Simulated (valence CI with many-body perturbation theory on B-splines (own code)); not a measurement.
Values are calculated unless marked as measured or tabulated.
**Ac XXVII: what the settings do**

Level of theory: relativistic CI+MBPT: three valence electrons over a frozen Dirac-Fock core [Kr] 4d10 4f14, a basis of 6 s, 6 p, 5 d, 3 f, 1 g functions for each j, with the one-electron correlation potential Σ1 (screened to all orders), the two-electron term Σ2, the three-electron term Σ3, Breit, model QED; selected single and double excitations, second order for the rest, scaled by the run's own slope (own B-spline code, finite nucleus).

The last digits are not significant, and no measured levels were compared; by estimate large intervals hold to a few tenths of a per cent, small ones and those within an open d or f shell to about a per cent. The list stops below the first excitations out of the core.

The reference run has the lowest level (5s^2 5p1/2) J=1/2 and an ionisation energy of 802.225 eV. Its largest variational space holds 1767 state functions.

Levels are named by their leading jj configuration (3d3/2^4 stands for four electrons in 3d with j = 3/2), which in mixed levels can hold well under half, so a name can repeat and another be missing. Letters in brackets count levels of one name in rising energy.

Changed runs:
A. hole-hole ladder in Σ2 on → off
B. factor on the speed of light 1 → 10; QED terms on → off
C. QED terms on → off
D. Davidson tolerance 2e-05 → 0.03 (bad on purpose)

Excitation energies of the reference run in cm⁻¹, and shifts in cm⁻¹:

| Level | Reference | A | B | C | D |
| --- | --- | --- | --- | --- | --- |
| (5s^2 5p3/2) J=3/2 | 452236 | -31 | -448906 | -280 | +1.2 |
| (5s 5p1/2^2) J=1/2 | 487444 | -50 | -139203 | +4928 | 0 |
| (5s 5p1/2 5p3/2) J=3/2 [a] | 879942 | -187 | -530534 | +4631 | 0 |
| (5s 5p1/2 5p3/2) J=5/2 | 918779 | -132 |  | +4598 | 0 |
| (5s 5p1/2 5p3/2) J=3/2 [b] | 970156 | -82 | -549088 | +4531 | 0 |
| (5s 5p1/2 5p3/2) J=1/2 | 978101 | -57 |  | +4616 | 0 |
| Ionisation energy (eV) | 802.225 | -0.016 | -66.371 | +0.036 | 0 |

A blank means that the level has no clear partner in that run.

Cost: 5 timed runs behind this took 75 to 78 s of wall time each (median 77 s), on one thread of Arm Neoverse V1. The hosts were shared, so the times are rough.
